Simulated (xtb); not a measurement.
xtb input (GFN-FF):

```bash
xtb mol.xyz --gfnff --opt tight --chrg -1 --uhf 0
```
mol.xyz:
```
3

Cu     0.00000000     0.00000000     0.00000000
F     -0.00000000    -0.00000000    -1.81163028
F      0.00000000     0.00000000     1.81163028
```

Output:

```
           -------------------------------------------------
          |                Calculation Setup                |
           -------------------------------------------------

          ==================== Thresholds ====================
          CN  :   150.00000
          rep :   500.00000
          disp:  2500.00000
          HB1 :   250.00000
          HB2 :   450.00000

          Pauling EN used:
          Z : 9  EN :  3.98
          Z :29  EN :  1.90
          electric field strengths (au): 0.000

           -------------------------------------------------
          |           Force Field Initialization            |
           -------------------------------------------------

          distances ...
          ----------------------------------------
          generating topology and atomic info file ...
          pair mat ...
          computing topology distances matrix with Floyd-Warshall algo ...
          making topology EEQ charges ...
          #fragments for EEQ constrain: 1
          ----------------------------------------
          generating topology and atomic info file ...
          pair mat ...
          computing topology distances matrix with Floyd-Warshall algo ...
          making topology EEQ charges ...
          #fragments for EEQ constrain: 1
          rings ...
          # BATM   0
          # H in HB   0
          doing iterative Hueckel for 2 subsystem(s) ...

  atom   neighbors  erfCN metchar sp-hybrid imet pi  qest     coordinates
    1  Cu      2    1.87   0.05         2    2    0   0.223    0.000000    0.000000    0.000000
    2  F       1    0.95   0.00         0    0    0  -0.611   -0.000000   -0.000000   -3.423485
    3  F       1    0.95   0.00         0    0    0  -0.611    0.000000    0.000000    3.423485

          #atoms :   3
          #bonds :   2
          #angl  :   1
          #tors  :   0
          #nmol  :   1
          #optfrag :   1
           -------------------------------------------------
          |                   G F N - F F                   |
          |          A general generic force-field          |
          |                  Version 1.0.3                  |
           -------------------------------------------------
          Number of HB bonds (bound hydrogen)     0
          Number of HB bonds (unbound hydrogen)   0
          Number of XB bonds                      0

 E+G (total)                   0 d,  0 h,  0 min,  0.000 sec
 distance/D3 list               ...        0 min,  0.000 sec (  1.108%)
 non bonded repulsion           ...        0 min,  0.000 sec ( 18.517%)
 dCN                            ...        0 min,  0.000 sec (  2.186%)
 EEQ energy and q               ...        0 min,  0.000 sec ( 22.085%)
 D3                             ...        0 min,  0.000 sec ( 10.689%)
 EEQ gradient                   ...        0 min,  0.000 sec ( 10.573%)
 bonds                          ...        0 min,  0.000 sec (  5.347%)
 bend and torsion               ...        0 min,  0.000 sec (  3.243%)
 bonded ATM                     ...        0 min,  0.000 sec (  0.574%)
 HB/XB (incl list setup)        ...        0 min,  0.000 sec ( 10.049%)

         :::::::::::::::::::::::::::::::::::::::::::::::::::::
         ::                     SUMMARY                     ::
         :::::::::::::::::::::::::::::::::::::::::::::::::::::
         :: total energy              -1.366393871900 Eh    ::
         :: gradient norm              0.008707569895 Eh/a0 ::
         ::.................................................::
         :: bond energy               -0.216184032727 Eh    ::
         :: angle energy               0.000000000000 Eh    ::
         :: torsion energy             0.000000000000 Eh    ::
         :: repulsion energy           0.001453633651 Eh    ::
         :: electrostat energy        -1.151180915861 Eh    ::
         :: dispersion energy         -0.000482556963 Eh    ::
         :: HB energy                  0.000000000000 Eh    ::
         :: XB energy                  0.000000000000 Eh    ::
         :: bonded atm energy          0.000000000000 Eh    ::
         :: external energy            0.000000000000 Eh    ::
         :: add. restraining           0.000000000000 Eh    ::
         :: total charge              -1.000000000000 e     ::
         :::::::::::::::::::::::::::::::::::::::::::::::::::::

      -----------------------------------------------------------
     |                   =====================                   |
     |                        A N C O P T                        |
     |                   =====================                   |
     |               Approximate Normal Coordinate               |
     |                Rational Function Optimizer                |
      -----------------------------------------------------------
      -----------------------------------------------------------
     |                   =====================                   |
     |                        A N C O P T                        |
     |                   =====================                   |
     |               Approximate Normal Coordinate               |
     |                Rational Function Optimizer                |
      -----------------------------------------------------------

          ...................................................
          :                      SETUP                      :
          :.................................................:
          :   optimization level             tight          :
          :   max. optcycles                   200          :
          :   ANC micro-cycles                  20          :
          :   degrees of freedom                 4          :
          :.................................................:
          :   RF solver                   davidson          :
          :   write xtbopt.log                true          :
          :   linear (good luck)              true          :
          :   energy convergence         0.1000000E-05 Eh   :
          :   grad. convergence          0.8000000E-03 Eh/α :
          :   maxmium RF displ.          1.0000000          :
          :   Hlow (freq-cutoff)         0.1000000E-01      :
          :   Hmax (freq-cutoff)         5.0000000          :
          :   S6 in model hess.         20.0000000          :
          ...................................................

generating ANC from exact Hessian ...
Using GFN-FF Lindh-Hessian
 Shifting diagonal of input Hessian by    0.0000000000000000
 Lowest  eigenvalues of input Hessian
    0.000000    0.000000    0.000000    0.000000    0.000000    0.142120
    0.142120    0.431001    1.289770
 Highest eigenvalues
    0.000000    0.000000    0.142120    0.142120    0.431001    1.289770

........................................................................
.............................. CYCLE    1 ..............................
........................................................................
     iter. time                 ...        0 min,  0.000 sec
 * total energy  :    -1.3663939 Eh     change        0.0000000E+00 Eh
   gradient norm :     0.0087076 Eh/α   predicted     0.0000000E+00 (   0.00%)
   displ. norm   :     0.0201949 α      lambda       -0.1758439E-03
   maximum displ.:     0.0201949 α      in ANC's #3, #2, #1, ...

........................................................................
.............................. CYCLE    2 ..............................
........................................................................
     iter. time                 ...        0 min,  0.000 sec
 * total energy  :    -1.3665515 Eh     change       -0.1576238E-03 Eh
   gradient norm :     0.0069066 Eh/α   predicted    -0.8796002E-04 ( -44.20%)
   displ. norm   :     0.0769851 α      lambda       -0.5316982E-03
   maximum displ.:     0.0769851 α      in ANC's #3, #2, #1, ...

........................................................................
.............................. CYCLE    3 ..............................
........................................................................
     iter. time                 ...        0 min,  0.000 sec
 * total energy  :    -1.3668245 Eh     change       -0.2730275E-03 Eh
   gradient norm :     0.0002342 Eh/α   predicted    -0.2674271E-03 (  -2.05%)
   displ. norm   :     0.0040535 α      lambda       -0.6339693E-06
   maximum displ.:     0.0040535 α      in ANC's #3, #4, #2, ...

........................................................................
.............................. CYCLE    4 ..............................
........................................................................
     iter. time                 ...        0 min,  0.000 sec
 * total energy  :    -1.3668248 Eh     change       -0.2524760E-06 Eh
   gradient norm :     0.0001095 Eh/α   predicted    -0.3164604E-06 (  25.34%)
   displ. norm   :     0.0012915 α      lambda       -0.9472624E-07
   maximum displ.:     0.0012915 α      in ANC's #3, #4, #1, ...

   *** GEOMETRY OPTIMIZATION CONVERGED AFTER 4 ITERATIONS ***

------------------------------------------------------------------------
 total energy gain   :        -0.0004309 Eh       -0.2704 kcal/mol
 total RMSD          :         0.0584472 a0        0.0309 Å
 total power (kW/mol):        -0.2828345 (step) -871.2082 (real)
------------------------------------------------------------------------

 ANCopt (total)                0 d,  0 h,  0 min,  0.001 sec
 optimizer setup                ...        0 min,  0.000 sec ( 13.933%)
 model hessian                  ...        0 min,  0.000 sec (  3.365%)
 ANC generation                 ...        0 min,  0.000 sec ( 15.592%)
 coordinate transformation      ...        0 min,  0.000 sec (  2.369%)
 single point calculation       ...        0 min,  0.000 sec ( 10.703%)
 optimization log               ...        0 min,  0.000 sec ( 15.490%)
 hessian update                 ...        0 min,  0.000 sec (  1.814%)
 rational function              ...        0 min,  0.000 sec ( 18.521%)

================
 final structure:
================
3
 xtb: 6.7.1
Cu           0.00000000000000       -0.00000000000000       -0.00000000015090
F           -0.00000000000000        0.00000000000000       -1.84951029148755
F            0.00000000000000       -0.00000000000000        1.84951029163845
Note: The following floating-point exceptions are signalling: IEEE_UNDERFLOW_FLAG IEEE_DENORMAL
normal termination of xtb

 Bond Distances (Angstroems)
 ---------------------------
Cu1-F2=1.8495        Cu1-F3=1.8495        F2-Cu1=1.8495        F3-Cu1=1.8495
 Cu F  Rav=1.8495 sigma=0.0000  Rmin=1.8495  Rmax=1.8495     2

 selected bond angles (degree)
 --------------------
F3-Cu1-F2=180.00

 selected dihedral angles (degree)
 ---------------------------------

           -------------------------------------------------
          |                Final Singlepoint                |
           -------------------------------------------------
         :::::::::::::::::::::::::::::::::::::::::::::::::::::
         ::                     SUMMARY                     ::
         :::::::::::::::::::::::::::::::::::::::::::::::::::::
         :: total energy              -1.366824775719 Eh    ::
         :: gradient norm              0.000109524458 Eh/a0 ::
         ::.................................................::
         :: bond energy               -0.215010667861 Eh    ::
         :: angle energy               0.000000000000 Eh    ::
         :: torsion energy             0.000000000000 Eh    ::
         :: repulsion energy           0.001009228001 Eh    ::
         :: electrostat energy        -1.152344524668 Eh    ::
         :: dispersion energy         -0.000478811191 Eh    ::
         :: HB energy                  0.000000000000 Eh    ::
         :: XB energy                  0.000000000000 Eh    ::
         :: bonded atm energy          0.000000000000 Eh    ::
         :: external energy            0.000000000000 Eh    ::
         :: add. restraining           0.000000000000 Eh    ::
         :: total charge              -1.000000000000 e     ::
         :::::::::::::::::::::::::::::::::::::::::::::::::::::

           -------------------------------------------------
          |                Property Printout                |
           -------------------------------------------------

molecular dipole:
                 x           y           z       tot (Debye)
 q only:       -0.000       0.000      -0.000       0.000
           -------------------------------------------------
          |                Geometry Summary                 |
           -------------------------------------------------

      molecular mass/u    :      101.5428463
   center of mass at/Å    :        0.0000000      -0.0000000      -0.0000000
  moments of inertia/u·Å² :        0.4082537E-34   0.1299753E+03   0.1299753E+03
rotational constants/cm⁻¹ :        0.4129205E+36   0.1296988E+00   0.1296988E+00

optimized geometry written to: xtbopt.xyz

           -------------------------------------------------
          | TOTAL ENERGY               -1.366824775719 Eh   |
          | GRADIENT NORM               0.000109524458 Eh/α |
           -------------------------------------------------
########################################################################
[WARNING] Runtime exception occurred
-1- gfnff_setup: Could not read topology file.
########################################################################

------------------------------------------------------------------------
------------------------------------------------------------------------
 total:
 SCF:
 ANC optimizer:
```
